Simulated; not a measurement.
A set of 12 reactions (ligand exchange), with CCSD(T)/CBS values in kJ/mol:

```json
{"reaction": "`CO[SiH2][AlH2]` + H₂Se → `CO[SiH2][SeH]` + `[AlH3]`", "ΔE": "-71.6"}
{"reaction": "`C[SiH2]BBr` + `[CH3][AlH][OH]` → `[CH3][AlH][O][SiH2]C` + `BBr`", "ΔE": "-128.6"}
{"reaction": "`CB(N)O` + `OCS` → `CB(O)SCO` + NH₃", "ΔE": "26.3"}
{"reaction": "`N[AsH][SiH3]` + `CB(C)O` → `CB(C)O[SiH3]` + `N[AsH2]`", "ΔE": "-56.1"}
{"reaction": "`N=C[SiH2]O` + `CN[SiH2]Cl` → `CN([SiH2]O)[SiH2]Cl` + `C=N`", "ΔE": "-66.5"}
{"reaction": "`O=CC[SiH](O)Cl` + `O[SiH](O)O` → `O[SiH](O)O[SiH](O)Cl` + `CC=O`", "ΔE": "-128.8"}
{"reaction": "`C[SiH2]C[S][AlH2]` + `S[SiH2]Cl` → `C[SiH2]S[SiH2]Cl` + `C[S][AlH2]`", "ΔE": "-96.9"}
{"reaction": "`C[CH]([AlH2])[AlH][SiH3]` + HBr → `[AlH2][Br]` + `C[CH2][AlH][SiH3]`", "ΔE": "-156.3"}
{"reaction": "`CB[SiH2]Cl` + `CNC(C)C` → `CC(C)N(C)[SiH2]Cl` + `BC`", "ΔE": "-85.0"}
{"reaction": "`O=C([SiH3])[SeH]` + `[OH][In]([OH])[OH]` → `[OH][In]([OH])[O][SiH3]` + `O=C[SeH]`", "ΔE": "-107.7"}
{"reaction": "`[SiH3][SiH2][SiH3]` + `[NH2][SnH]([OH])[F]` → `[NH2][SnH]([F])[O][SiH3]` + `[SiH3][SiH3]`", "ΔE": "-95.4"}
{"reaction": "`O[SiH]([SiH3])S` + `[GeH3][SeH]` → `[SiH3][Se][GeH3]` + `O[SiH2]S`", "ΔE": "-75.1"}
```

Isolated molecules relaxed with PBE0-D4/def2-TZVP; ΔE leaves out vibrations. CCSD(T)/CBS is the MP2 limit (def2-TZVPP, def2-QZVPP) plus CCSD(T) − MP2 in def2-TZVPP, frozen cores. This one scheme is used for every species. Functionals use def2-TZVPP. B3LYP here is the variant with VWN-RPA as its local correlation; programs differ in this. Elements past krypton have def2 core potentials. For As, Br, Ge, In, Se, Sn outer-core shells are correlated without core-valence functions, which leaves a few kJ/mol of doubt a bond. Scalar relativity is left out up to krypton. One conformer a species, not always the lowest.

Q: Give the mean, mean absolute and largest difference (level minus CCSD(T)/CBS, kJ/mol) for: r2SCAN-D4, ωB97X-V, ωB97M-V, B2PLYP, PBE, PBE0, B3LYP, HF/def2-TZVPP, MP2/def2-TZVPP, SCS-MP2/def2-TZVPP, CCSD/def2-TZVPP, CCSD(T)/def2-TZVPP, MP2/def2-QZVPP, CCSD/CBS(def2). (An estimate is asked.)

A: The calculation gave: 
| level | mean | mean absolute | largest |
| --- | --- | --- | --- |
| r2SCAN-D4 | 3.2 | 4.1 | 9.4 |
| ωB97X-V | 1.7 | 2.4 | 6.3 |
| ωB97M-V | 0.2 | 1.7 | 4.2 |
| B2PLYP | -0.3 | 3.5 | 6.5 |
| PBE | 15.2 | 15.6 | 29.1 |
| PBE0 | 9.5 | 10.2 | 20.2 |
| B3LYP | 3.4 | 6.0 | 12.8 |
| HF/def2-TZVPP | -12.6 | 17.5 | -31.1 |
| MP2/def2-TZVPP | -4.0 | 4.7 | -11.5 |
| SCS-MP2/def2-TZVPP | -5.0 | 5.7 | -11.6 |
| CCSD/def2-TZVPP | -0.6 | 3.6 | -7.4 |
| CCSD(T)/def2-TZVPP | 0.8 | 1.9 | 4.5 |
| MP2/def2-QZVPP | -4.8 | 5.0 | -11.6 |
| CCSD/CBS(def2) | -1.4 | 2.7 | 5.7 |

The largest T1 diagnostic in the set is 0.017, for `[OH][In]([OH])[OH]` (customary mark 0.02).

CCSD(T)/CBS is a level of theory with its own doubt, and the functionals carry their triple-zeta basis error, so these figures describe this set and don't rank the functionals.

Wall-clock times of runs on species here (2 to 19 atoms): PBE0-D4/def2-TZVPP single point (48 runs), 0.35 to 7.5 s each on 2 to 4 threads, plus one NVIDIA H100 GPU for 4 of the runs; B97M-V/def2-TZVPP single point (36 runs), 1 to 18 s each on 2 to 4 threads, plus one NVIDIA H100 GPU for one of the runs; wB97M-V/def2-TZVPP single point (48 runs), 1.4 to 25 s each on 2 to 4 threads, plus one NVIDIA H100 GPU for 4 of the runs; CCSD(T)/def2-QZVPP single point (10 runs), 4.9 to 42 s each on 2 threads, plus one NVIDIA H100 GPU for 4 of the runs; PBE0-D4/def2-TZVP relaxation (48 runs), 1.1 s to 5 min each on 2 to 4 threads, plus one NVIDIA H100 GPU for 5 of the runs; PBE0-D4/def2-TZVP vibrational analysis (35 runs), 3.5 s to 5.7 min each on 2 to 4 threads. They ran on various AMD EPYC, Arm Neoverse and Intel Xeon processors (where recorded). Some hosts and some GPUs were shared with other jobs. The program was a development build.
